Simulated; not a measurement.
Coupled-cluster run, CH₃AlClFO (`O[CH2][Al]([F])[Cl]`).

```yaml
crystal:
  periodic: [false, false, false]
  atoms:
    - {symbol: O, position_ang: [0.078030, 0.072966, 1.669220]}
    - {symbol: C, position_ang: [0.051277, -0.710717, 0.482335]}
    - {symbol: Al, position_ang: [-0.257442, 0.362572, -1.128845]}
    - {symbol: F, position_ang: [-0.836781, -0.255179, -2.536238]}
    - {symbol: Cl, position_ang: [0.219420, 2.396547, -1.061437]}
    - {symbol: H, position_ang: [0.655140, 0.829143, 1.537360]}
    - {symbol: H, position_ang: [0.955634, -1.330415, 0.385989]}
    - {symbol: H, position_ang: [-0.773078, -1.421917, 0.595717]}
basis:
  gaussian: {orbitals: def2-TZVPP}
correlation: {method: ccsd_t}
output: {orbitals: {seedname: orbitals}}
```

```sh
$ dft run in.yaml --threads 2 --pin off --events-out ev --progress --plain --max-ram 4352MiB
```

Log, shortened:

```
Functional definition: HF
1336 factors; integrals over basis functions are off by at most 1.2e-3 eV
mean field evaluation 1: about -24910.8212 eV, gradient 4.3e1 eV
mean field evaluation 2: about -24911.0076 eV, gradient 4.3e1 eV
mean field evaluation 4: about -24914.4406 eV, gradient 3.0e0 eV
mean field evaluation 8: about -24914.4933 eV, gradient 2.4e-1 eV
mean field -24914.49360226 eV, -915.5907522327 hartree, gradient 3.7e-6 eV, S^2 0.000000; 0 other end points of the search recorded, 0 dependent functions left out
13 core orbitals not correlated: weight in the atoms' cores, before any rotation towards them, 1.000 or more for the frozen orbitals, at most 0.000 for the correlated occupied ones
reference -24914.49360226 eV, -915.5907522327 hartree; 15, 15 occupied and 191, 191 virtual orbitals, 1336 factors
second order -25.10030999 eV of doubles, -0.00000000 eV of singles
cycle   1  -25.33144891 eV  change   -2.3e-1 eV  update   9.9e-2
cycle   2  -25.83251563 eV  change   -5.0e-1 eV  update   2.9e-2
cycle   3  -25.95804923 eV  change   -1.3e-1 eV  update   1.5e-2
cycle   4  -25.94676549 eV  change    1.1e-2 eV  update   3.4e-3
cycle   5  -25.94431015 eV  change    2.5e-3 eV  update   1.5e-3
cycle   6  -25.94512983 eV  change   -8.2e-4 eV  update   5.1e-4
cycle   7  -25.94498262 eV  change    1.5e-4 eV  update   2.2e-4
cycle   8  -25.94484127 eV  change    1.4e-4 eV  update   8.0e-5
cycle   9  -25.94486757 eV  change   -2.6e-5 eV  update   3.5e-5
perturbative correction -0.93021167 eV, -0.0341846483 hartree
Total energy: -24941.36868150 eV, -916.5783931781 hartree
```

Run time 2.8 min (2 threads of an Arm Neoverse V1 on a shared host); peak host memory 3.3 GiB.

MP2 recovers 93.4 % of the CCSD(T) correlation energy and the triples give 3.5 %; T1 = 0.0112.
